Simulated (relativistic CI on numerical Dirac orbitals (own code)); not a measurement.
**Sensitivity of the levels of At⁷⁺ to α and to the nuclear radius**

Calculated at this level of theory: Dirac-Coulomb-Breit CI, KLI orbitals optimised for each configuration, derivatives by finite differences, unscaled Slater integrals, QED left out (own radial code, finite nucleus).

Configurations in the expansion (outside the closed core [Xe] 4f14): 5d10, 5d9.6s, 5d9.5f, 5d9.6p, 5d9.6d. Double excitations out of closed p, d and f shells are left out; levels of such configurations are missing from the list, as are those of other unlisted configurations, and high levels can miss mixing partners.

With x = (α/α₀)² − 1 an excitation energy changes as ω = ω₀ + qx; K = 2q/ω₀ is the relative enhancement. Terms are leading LS components, so labels can repeat. The field-shift factor is F = δν/δ⟨r²⟩ for the transition from the lowest level.

Lowest level 5d10 1S_0.

| Level | ω₀ (cm⁻¹) | q (cm⁻¹) | K | F (GHz/fm²) |
| --- | --- | --- | --- | --- |
| 5d9.6s 3D_3 | 238304 | -136400 | -1.14 | 299 |
| 5d9.6s 3D_2 | 244095 | -132800 | -1.09 | 293 |
| 5d9.6s 3D_1 | 270905 | -105100 | -0.776 | 303 |
| 5d9.6s 1D_2 | 275903 | -103200 | -0.748 | 295 |
| 5d9.6p 3P°_2 | 354368 | -107600 | -0.607 | 48.9 |
| 5d9.6p 3F°_3 | 357683 | -107800 | -0.603 | 49 |
| 5d9.6p 3F°_2 | 387442 | -76810 | -0.396 | 52.2 |
| 5d9.6p 3P°_1 | 392976 | -70190 | -0.357 | 49 |
| 5d9.6p 3F°_4 | 401747 | -43180 | -0.215 | 29.8 |
| 5d9.6p 1D°_2 | 407002 | -45270 | -0.222 | 31 |
| 5d9.6p 1P°_1 | 408567 | -45360 | -0.222 | 32.7 |
| 5d9.6p 3D°_3 | 411215 | -42850 | -0.208 | 29.9 |
| 5d9.6p 3P°_0 | 428577 | -11740 | -0.0548 | 33.4 |
| 5d9.6p 3F°_3 | 437373 | -11690 | -0.0535 | 33.4 |
| 5d9.6p 3D°_1 | 438447 | -13290 | -0.0606 | 33.4 |
| 5d9.6p 3D°_2 | 442672 | -12000 | -0.0542 | 33.5 |
| 5d9.5f 3P°_0 | 508792 | -20980 | -0.0825 | 27.9 |
| 5d9.5f 3P°_1 | 512540 | -19390 | -0.0756 | 28.2 |
| 5d9.5f 3P°_2 | 518913 | -18060 | -0.0696 | 28.8 |
| 5d9.5f 3H°_6 | 521880 | -21170 | -0.0811 | 28.9 |
| 5d9.5f 3H°_5 | 524662 | -21300 | -0.0812 | 28.4 |
| 5d9.5f 1D°_2 | 529925 | -21860 | -0.0825 | 28.6 |
| 5d9.5f 3D°_3 | 530533 | -21780 | -0.0821 | 28.7 |

At this charge configurations can still be misplaced by up to about 7 % of their energy. Levels and lines within the n = 5 or 6 shells can be off by up to 10 % or somewhat more, and those that change n by about 2 %, since core polarisation is missing. Levels that differ in their count of f electrons can be misplaced by several ten thousand cm⁻¹, since the correlation energy of f electrons is missing or only estimated; rates across such gaps can be off by orders of magnitude.
